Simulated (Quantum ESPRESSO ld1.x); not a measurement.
The run below uses ld1.x (Quantum ESPRESSO 7.5).

```
 &input
    atom='U',
    iswitch=1,
    rel=1,
    lsd=1,
    dft='PZ',
    config='[Xe] 4f14 5d6',
    verbosity='high',
    prefix='ld1',
    max_out_wfc=37,
    file_charge='ld1.rho',
 /
```

Command: `OMP_NUM_THREADS=1 ld1.x < ld1.in > ld1.out`

It prints, in part:

```
     Program LD1 v.7.5 starts

     --------------------------- All-electron run ----------------------------

     scalar relativistic calculation

     atomic number is 92.00
     dft =PZ   lsd =1 sic =0 latt =0  beta=0.20 tr2=1.0E-14
     Exchange-correlation= PZ
                           (   1   1   0   0   0   0   0)
     mesh =2141 r(mesh) =  99.30654 a.u. xmin = -8.00 dx = 0.00800
     1 Ry =  13.60569312 eV, c = 137.03599908

     n l     nl                  e(Ry)          e(Ha)          e(eV)
     1 0     1S 1( 1.00)   -8554.639472959   -4277.319736480-116391.7994469
     2 0     2S 1( 1.00)   -1621.453894689    -810.726947345 -22061.0041042
     2 1     2P 1( 3.00)   -1351.252017595    -675.626008798 -18384.7202832
     3 0     3S 1( 1.00)    -429.151443900    -214.575721950  -5838.9028490
     3 1     3P 1( 3.00)    -354.183260425    -177.091630212  -4818.9087506
     4 0     4S 1( 1.00)    -128.663181566     -64.331590783  -1750.5517646
     4 1     4P 1( 3.00)    -104.119958433     -52.059979217  -1416.6242024
     3 2     3D 1( 5.00)    -289.342659309    -144.671329654  -3936.7074299
     5 0     5S 1( 1.00)     -47.826932006     -23.913466003   -650.7185599
     5 1     5P 1( 3.00)     -39.830194515     -19.915097257   -541.9174036
     4 2     4D 1( 5.00)     -79.520612461     -39.760306230  -1081.9330501
     4 3     4F 1( 7.00)     -53.460491471     -26.730245736   -727.3670412
     5 2     5D 1( 5.00)     -31.217811948     -15.608905974   -424.7399693
     1 0     1S 2( 1.00)   -8554.636553170   -4277.318276585-116391.7597212
     2 0     2S 2( 1.00)   -1621.383114804    -810.691557402 -22060.0410948
     2 1     2P 2( 3.00)   -1351.189599351    -675.594799675 -18383.8710397
     3 0     3S 2( 1.00)    -429.111678927    -214.555839463  -5838.3618190
     3 1     3P 2( 3.00)    -354.141548565    -177.070774283  -4818.3412319
     4 0     4S 2( 1.00)    -128.592780850     -64.296390425  -1749.5939141
     4 1     4P 2( 3.00)    -104.048963443     -52.024481721  -1415.6582664
     3 2     3D 2( 5.00)    -289.285614727    -144.642807364  -3935.9312989
     5 0     5S 2( 1.00)     -47.524059863     -23.762029932   -646.5977745
     5 1     5P 2( 3.00)     -39.493568250     -19.746784125   -537.3373699
     4 2     4D 2( 5.00)     -79.438334311     -39.719167156  -1080.8135988
     4 3     4F 2( 7.00)     -53.373351140     -26.686675570   -726.1814366
     5 2     5D 2( 1.00)     -30.870657690     -15.435328845   -420.0166950

     final scf error:  4.8E-15 reached in  28 iterations

     Etot =  -55719.490816 Ry,  -27859.745408 Ha, -758102.293017 eV
     Total magnetization:    4.00 Bohr mag.

     Ekin =   65635.349294 Ry,   32817.674647 Ha,  893014.420512 eV
     Encl = -139197.230812 Ry,  -69598.615406 Ha,-1893874.805994 eV
     Eh   =   18730.834558 Ry,    9365.417279 Ha,  254845.986933 eV
     Exc  =    -888.443856 Ry,    -444.221928 Ha,  -12087.894468 eV
```

Run on one thread of a shared host, so times are rough (Intel(R) Xeon(R) Processor @ 2.60GHz): 0.81 s of CPU time, 0.85 s wall, 28 iterations on 2141 mesh points.
